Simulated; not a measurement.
Species: F IV. Configuration: 1s1 2s2 2p2 3p1 (not the ground configuration).

All-electron calculation, Dirac Kohn-Sham, LDA (Slater exchange, Perdew-Wang correlation), spin-unpolarised, spherical densities, point nucleus; open shells fill j = l - 1/2 first. Program: a radial shooting solver on a logarithmic mesh with Libxc functionals.

Energy parts (eV):
| part | energy |
|---|---|
| total | -1821.193 |
| kinetic | 1818.042 |
| electron-nucleus | -4083.698 |
| Hartree | 592.797 |
| exchange-correlation | -148.335 |

Orbitals (lengths in bohr, moments of r in powers of bohr; r(90%) holds 90 % of the orbital's charge):
| orbital | occ. | eigenvalue (eV) | <r> | <r^2> | r(90%) | <r^4> |
|---|---|---|---|---|---|---|
| 1s1/2 | 1 | -832.0741 | 0.1710 | 0.03928 | 0.305 | 0.003958 |
| 2s1/2 | 2 | -111.4729 | 0.8047 | 0.7654 | 1.25 | 1.030 |
| 2p1/2 | 2 | -96.2078 | 0.7180 | 0.6361 | 1.18 | 0.8326 |
| 2p3/2 | 0 | -96.0520 | 0.7192 | 0.6380 | 1.18 | 0.8369 |
| 3s1/2 | 0 | -32.2151 | 2.275 | 5.877 | 3.32 | 51.54 |
| 3p1/2 | 1 | -28.0279 | 2.329 | 6.232 | 3.46 | 59.92 |
| 3p3/2 | 0 | -28.0038 | 2.331 | 6.242 | 3.46 | 60.11 |
| 3d3/2 | 0 | -21.7200 | 2.340 | 6.381 | 3.61 | 69.27 |
| 3d5/2 | 0 | -21.7171 | 2.340 | 6.383 | 3.61 | 69.31 |

The highest occupied level is 3p1/2 at -28.028 eV. The configuration is held as typed, so some empty levels lie below it. The density falls to 0.001 e/bohr^3 at r = 3.50 bohr.

Time and hardware: the run behind this needed 0.08 s (wall time) on one thread (processor not recorded).
